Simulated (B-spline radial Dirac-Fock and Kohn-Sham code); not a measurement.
Model: Dirac-Fock orbitals of the configuration average with a finite nucleus. Program: a radial B-spline solver.

Question: This computed X-ray form factor belongs to an atom or ion in its tabulated ground configuration. Which?

| sin θ/λ (Å⁻¹) | f₀ |
| --- | --- |
| 0.05 | 10.993 |
| 0.1 | 10.974 |
| 0.3 | 10.772 |
| 0.45 | 10.502 |
| 0.6 | 10.151 |
| 0.9 | 9.291 |
| 1.4 | 7.720 |
| 2 | 5.992 |
| 3 | 3.720 |

Answer: Nb³⁰⁺, with 11 electrons in [Ne] 3s1. f₀ tends to the number of electrons as s goes to zero, which the first rows give only roughly, and the rate of fall reflects the nuclear charge, 41.

Question: This computed X-ray form factor belongs to an atom or ion in its tabulated ground configuration. Which?

| sin θ/λ (Å⁻¹) | f₀ |
| --- | --- |
| 0.07 | 68.495 |
| 0.09 | 68.170 |
| 0.14 | 67.029 |
| 0.21 | 64.733 |
| 0.41 | 55.409 |
| 0.51 | 50.312 |
| 0.63 | 44.585 |
| 2.9 | 11.281 |
| 5.57 | 4.888 |

Answer: Po¹⁵⁺, with 69 electrons in [Xe] 4f14 5d1. f₀ tends to the number of electrons as s goes to zero, which the first rows give only roughly, and the rate of fall reflects the nuclear charge, 84.
